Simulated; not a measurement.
Input (CCSD(T)/aug-cc-pVDZ):

Input:
```yaml
crystal:
  periodic: [false, false, false]
  atoms:
    - {symbol: F, position_ang: [-0.00000000, -0.00000000, -1.31682833]}
    - {symbol: Ge, position_ang: [0.00000000, 0.00000000, 0.37035797]}
basis:
  gaussian:
    orbitals: aug-cc-pVDZ
total_charge: 1
magnetization: {spin_polarized: false}
correlation: {method: ccsd_t, electrons: outside_noble_gas}
output: {forces: true}
```

Output:

```
WARN dft: RAYON_NUM_THREADS=1 ignored (pool sized by the plan → 1); use --threads N
Functional definition: HF
integrals: 0.03 GiB planned
622 factors; integrals over basis functions are off by at most 8.5e-4 eV
mean field: 0.15 GiB planned
mean field evaluation 1: about -59162.7923 eV, gradient 7.2e1 eV
mean field evaluation 2: about -59162.8223 eV, gradient 7.2e1 eV
mean field evaluation 4: about -59171.9400 eV, gradient 4.2e0 eV
mean field evaluation 8: about -59172.0263 eV, gradient 1.1e-1 eV
mean field evaluation 16: about -59171.9850 eV, gradient 8.6e-1 eV
mean field -59172.02633876 eV, -2174.5318597093 hartree, gradient 8.2e-6 eV, S^2 0.000000; 0 other end points of the search recorded, 0 dependent functions left out
15 core orbitals not correlated
reference -59172.02633876 eV, -2174.5318597093 hartree; 5, 5 occupied and 39, 39 virtual orbitals, 622 factors
densities: 0.11 GiB planned
second order -7.24948260 eV of doubles, -0.00000000 eV of singles
coupled cluster: 0.09 GiB planned
cycle   1  -7.16277986 eV  change    8.7e-2 eV  update   1.0e-1
cycle   2  -7.42165161 eV  change   -2.6e-1 eV  update   4.0e-2
cycle   3  -7.50952029 eV  change   -8.8e-2 eV  update   2.2e-2
cycle   4  -7.50443772 eV  change    5.1e-3 eV  update   4.7e-3
cycle   5  -7.50102074 eV  change    3.4e-3 eV  update   2.4e-3
cycle   6  -7.50211819 eV  change   -1.1e-3 eV  update   7.8e-4
cycle   7  -7.50207654 eV  change    4.2e-5 eV  update   2.5e-4
cycle   8  -7.50193345 eV  change    1.4e-4 eV  update   6.1e-5
cycle   9  -7.50195310 eV  change   -2.0e-5 eV  update   1.8e-5
cycle  10  -7.50196292 eV  change   -9.8e-6 eV  update   5.1e-6
perturbative correction -0.21721175 eV, -0.0079823844 hartree
the calculation of the forces begins
Total energy: -59179.74551342 eV, -2174.8155341459 hartree
Atom 0 at    -0.000000    -0.000000    -1.316828 Å, force    -0.000000     0.000000    -0.657959 eV/Å
Atom 1 at     0.000000     0.000000     0.370358 Å, force    -0.000000     0.000000     0.657959 eV/Å
Dipole moment:     0.000000    -0.000000     0.617604 e Å
```
